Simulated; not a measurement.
The same stannylene extrusion along the group Cl, Br, I.

Gas-phase electronic energies from the program, PBE0-D4/def2-TZVP geometries. CCSD(T)/CBS adds triple-zeta CCSD(T) − MP2 to the extrapolated MP2 energy (def2 sets, frozen cores). This one scheme is used for every species. Functionals use def2-TZVPP. Elements past krypton have def2 core potentials. For Br, I, Sn outer-core shells are correlated without core-valence functions, which leaves a few kJ/mol of doubt a bond. Scalar relativity is left out up to krypton.

```tsv
reaction	CCSD(T)/CBS(def2) (eV)
`[CH3][Sn]([CH3])([CH3])[Cl]` → `CCl` + `[CH3][Sn][CH3]`	2.57
`[CH3][Sn]([CH3])([CH3])[Br]` → `CBr` + `[CH3][Sn][CH3]`	?
`[CH3][Sn]([CH3])([CH3])[I]` → `CI` + `[CH3][Sn][CH3]`	2.57
```

Fill in the missing values. (An estimate is asked.)

Computed: `[CH3][Sn]([CH3])([CH3])[Br]` → `CBr` + `[CH3][Sn][CH3]`: +2.64 eV.

Largest T1 diagnostic: 0.013, for `[CH3][Sn][CH3]`.

Wall times of runs on species here: PBE0-D4/def2-TZVP vibrational analysis (7 runs), 15 s to 4.2 min each. They ran on 2 to 4 threads of various AMD EPYC and Arm Neoverse processors (where recorded), plus one NVIDIA H100 GPU for 3 of the runs. Some shared hosts and GPUs; development build.
